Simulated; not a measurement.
Values are calculated unless marked as measured or tabulated.
All-electron atom: Ce34+ in [Ar] 3d6. Code: a radial shooting solver on a logarithmic mesh with Libxc functionals. Model: scalar-relativistic Kohn-Sham, PBE, spin-unpolarised, spherical densities, point nucleus.

Unscreened Slater integrals over Kohn-Sham orbitals (cm^-1). Empty in this configuration: 4s.

F0(3d,3d): 845690
F2(3d,3d): 433310
F4(3d,3d): 279350
F0(3d,3p): 787920
F2(3d,3p): 380060
G1(3d,3p): 413120
G3(3d,3p): 273880
F0(3d,3s): 778960
G2(3d,3s): 313540
F0(3d,2p): 1079700
F2(3d,2p): 314400
G1(3d,2p): 287930
G3(3d,2p): 165680
F0(3d,4s): 469660
G2(3d,4s): 44692
F0(3p,3p): 753750
F2(3p,3p): 379440
F0(3p,3s): 745450
G1(3p,3s): 486280
F0(3p,2p): 1002200
F2(3p,2p): 245440
G0(3p,2p): 97284
G2(3p,2p): 106490
F0(3p,4s): 460930
G1(3p,4s): 47534
F0(3s,3s): 739060
F0(3s,2p): 971040
G1(3s,2p): 96003
F0(3s,4s): 459080
G0(3s,4s): 36055
F0(2p,2p): 2177600
F2(2p,2p): 1032200
F0(2p,4s): 527410
G1(2p,4s): 27708
F0(4s,4s): 374240

Derived for the open shells (J is the average intra-shell exchange parameter used in DFT+U). 3d: Racah B = F2/49 - 5 F4/441 = 5676 cm^-1, C = 35 F4/441 = 22170 cm^-1, C/B = 3.91, F4/F2 = 0.645, J = (F2 + F4)/14 = 50900 cm^-1.

Cost: the run behind this took 0.12 s of wall time on one thread (processor not recorded).
